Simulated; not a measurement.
Pulling on the N3–H4 bond in CdH3N (SMILES [NH2][CdH]) (multiplicity 1 held, fragments rigid). Energies count from the point at 1.013 Å.
Geometry at that point (charge 0, multiplicity 1):
```csv
atom,x (Å),y (Å),z (Å)
Cd,-0.1932,-0.0408,-0.2275
H,-1.2093,-0.2364,-1.5204
N,1.1617,0.2684,1.2504
H,1.4991,-0.5755,1.6986
H,0.8497,0.8903,1.9872
```

Restricted levels (R-, RO-) in cc, def2 and unpolarised 6-31G sets keep to the state of the molecule at rest. Unrestricted levels (U-) break spin symmetry where that is lower. Active spaces are followed from a long bond inwards. Levels need not reach the same state.

Cores are frozen in the correlated methods.

Codes used: unnamed code (Gaussian orbitals).  In def2 rows elements past Kr take small-core potentials, without spin–orbit coupling.

```csv
level,energy at R = 3.243 Å (kJ/mol)
U-HF/def2-TZVPP,345.9
U-r2SCAN/def2-TZVPP,456.6
R-wB97X-V/def2-TZVPP,739.0
R-MP2/def2-TZVPP,662.8
R-SCS-MP2/def2-TZVPP,[?]
R-CCSD/def2-TZVPP,542.4
U-CCSD/def2-TZVPP,466.6
"FIC-NEVPT4(SD) on CASSCF(2,2)/def2-TZVPP",468.8
"FIC-MRCISD+Q on CASSCF(2,2)/def2-TZVPP",467.1
```

At this long bond R-CCSD ends too high (542.4 kJ/mol, against 467.1 from FIC-MRCISD+Q), which is a failure of coupled cluster on a closed-shell reference and not the bond's true energy.

Q: Some entries are withheld; supply them.

A: 
- R-SCS-MP2/def2-TZVPP, energy at R = 3.243 Å (kJ/mol): 625.7

Doubts at one or more of the structures used: a spin-contaminated determinant (U-HF/def2-TZVPP, U-r2SCAN/def2-TZVPP, U-CCSD/def2-TZVPP); a restricted determinant that unrestricted orbitals would lower (R-wB97X-V/def2-TZVPP, R-MP2/def2-TZVPP, R-SCS-MP2/def2-TZVPP, R-CCSD/def2-TZVPP); other coupled-cluster roots lie near (R-CCSD/def2-TZVPP); T1 above 0.05 (R-CCSD/def2-TZVPP).

The program is a quantum-chemistry and plane-wave code.
